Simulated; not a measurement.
Input:

Input:
```yaml
crystal:
  periodic: [false, false, false]
  atoms:
    - {symbol: B, position_ang: [-0.00000000, -0.00000000, -0.20072794]}
    - {symbol: H, position_ang: [0.00000000, 0.00000000, 1.00363971]}
basis:
  gaussian:
    orbitals: def2-TZVPD
hamiltonian:
  xc: {name: r2SCAN0}
total_charge: 1
magnetization: {spin_polarized: true, initial_magnetization: 1}
output: {forces: true}
```

**Question.** Predict the final energy.

**Answer.** -24.92122 Eh (r2SCAN0/def2-TZVPD). The basis has 46 functions.
